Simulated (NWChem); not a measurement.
```
                       SMILES          formula  geometry optimised at
-  --------------------------  ---------------  ---------------------
A  [W](=[O])([OH])([CH3])=[O]           CH4O3W          PBE0/def2-SVP
B           [O]=[W](=[O])=[O]              WO3          PBE0/def2-SVP
C    [CH3][W](=[NH])(=[O])[F]          CH4FNOW          PBE0/def2-SVP
D               [NH2][Sn][OH]  SnNH3O, singlet          PBE0/def2-SVP
```

Question: Rank by dipole moment, lowest first, as NWChem gives it at M06-L/def2-SVP; def2 core potentials past Kr. Flexible species stand in one conformer each, which need not be the lowest.

Answer: C (1.96 D), D (2.33 D), A (3.47 D), B (6.00 D)
